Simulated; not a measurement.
Gas-phase electronic energies from the program, PBE0-D4/def2-TZVP geometries. CBS: MP2 limit from def2 TZ/QZ plus the TZ coupled-cluster correction, frozen cores. Functionals use def2-TZVPP. Each species was taken in one conformer, which may not be the lowest.

`BC(C)C` + `C=CCN` → `BNCC=C` + propane  (ligand exchange at a B–C bond)

```csv
level,ΔE (kcal/mol)
PBE0-D4,-41.0
MP2/def2-TZVPP,-41.5
```

Task: What does CCSD(T)/CBS give? (Best estimate.)

Result: the program gave: -40.7 kcal/mol. The listed levels differ from it by -0.3, -0.8 kcal/mol.

Task: What do rigid-rotor, harmonic-oscillator terms from PBE0-D4/def2-TZVP frequencies (298.15 K, 1 bar) make of the CCSD(T)/CBS value? (Best estimate.)

Result: The calculation gave: ΔZPE = +2.0 kcal/mol, ΔH = -39.0 kcal/mol, ΔS = -15 J/(mol·K), ΔG = -37.9 kcal/mol.

Largest T1 diagnostic among the species: 0.012.

Leaving LDA and LC-ωPBE aside and taking each functional with its dispersion term where it has one, the values, not all of them listed here, spread over 2.0 kcal/mol, from CAM-B3LYP-D4 to ωB97X-V. LDA lies −1.6 kcal/mol from PBE without D4. At CCSD(T), def2-SVP lies −4.5 kcal/mol from the extrapolated value and def2-TZVPP −0.5 kcal/mol.

CCSD(T)/CBS has its own doubt, a few kJ/mol and more with outer-core shells, so smaller differences from it don't rank the levels.

Wall times of runs on species here (11 to 13 atoms): PBE0-D4/def2-TZVPP single point (4 runs), 1.9 to 6 s each; PBE0-D4/def2-TZVP vibrational analysis (4 runs), 86 s to 5.3 min each. They ran on 2 to 4 threads of Arm Neoverse V1 (where recorded). Some hosts were shared, so the times are rough. The program was a development build.
